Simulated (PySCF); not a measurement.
B(H)(Me)2(PH3) (C2H10BP), SMILES B(C)C.P (of its parts, which are bonded in the computed structure), neutral, multiplicity 1. Atoms are numbered in the order given.

```xyz
14

B     -0.5925     0.4659     0.0000
H     -0.4377     1.6874     0.0000
C     -1.2165    -0.1181     1.3754
H     -2.2718     0.2042     1.4331
H     -0.7294     0.2495     2.2955
H     -1.2275    -1.2224     1.4195
C     -1.2165    -0.1181    -1.3754
H     -2.2718     0.2042    -1.4331
H     -1.2275    -1.2224    -1.4195
H     -0.7294     0.2495    -2.2955
P      1.3607    -0.0342     0.0000
H      2.1494     0.4262    -1.0841
H      1.7464    -1.4019     0.0000
H      2.1494     0.4262     1.0841
```
Charge 0, spin multiplicity 1.

Coordinates come from a B3LYP-D3(BJ)/def2-SVP optimisation. The structure was generated by enumeration; whether it is a known compound was not checked.

Method: HF/pcSseg-1 run with PySCF.

GIAO shieldings, no solvent; atoms alike by connectivity are averaged. δ = σ(ref) − σ: ¹¹B against BF3 (σ = 102.7 ppm); ¹H against TMS (σ = 31.99 ppm); ¹³C against TMS (σ = 192.6 ppm); ³¹P against PH3 (σ = 598.4 ppm), references at their B3LYP-D3(BJ)/def2-TZVP geometries, non-relativistic.

Computed chemical shifts:
```json
[
 {"nucleus": "¹¹B", "atoms": "B1", "count": "1", "δ (ppm)": "-30.9"},
 {"nucleus": "¹H", "atoms": "H12, H13, H14", "count": "3", "δ (ppm)": "3.88"},
 {"nucleus": "¹H", "atoms": "H2", "count": "1", "δ (ppm)": "2.33"},
 {"nucleus": "¹H", "atoms": "H4, H5, H6, H8, H9, H10", "count": "6", "δ (ppm)": "0.32"},
 {"nucleus": "¹³C", "atoms": "C3, C7", "count": "2", "δ (ppm)": "6.6"},
 {"nucleus": "³¹P", "atoms": "P11", "count": "1", "δ (ppm)": "113.4"}
]
```
